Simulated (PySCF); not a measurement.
A homologous series of growing length: n-germane amino/formyl. All species are isolated molecules in the gas phase. One relaxed conformer stands for each flexible species; it need not be the lowest. Strings in code marks are SMILES.

Calculation: B3LYP-D3(BJ)/def2-TZVP // PBE0-D4/def2-SVP (PySCF). B3LYP has the VWN-RPA correlation part, as in Gaussian. Excitations are Tamm–Dancoff values on a coarser integration grid. The basis has no diffuse functions, so Rydberg states are missing or too high.

```csv
n,species,T1 excitation (TDA) (eV)
2,`[NH2][GeH2][GeH2][CH]=O`,2.65
3,`[NH2][GeH2][GeH2][GeH2][CH]=O`,2.66
4,`[NH2][GeH2][GeH2][GeH2][GeH2][CH]=O`,2.63
5,`[GeH2]([NH2])[GeH2][GeH2][GeH2][GeH2][CH]=O`,2.63
6,`[NH2][GeH2][GeH2][GeH2][GeH2][GeH2][GeH2][CH]=O`,2.63
```

### Question
Fit the T1 excitation (TDA) to a + b/n by least squares and give the limit of the infinite chain.

### Answer
a = 2.62 eV and b = 0.08 eV, with a largest residual of 0.02 eV. The slope b is no clear chain-length trend: the values don't fall steadily, and the largest residual is about half their whole spread, so differences between conformers may account for it. T1 hardly depends on the chain length here and is already flat at 2.63 eV from n = 4.
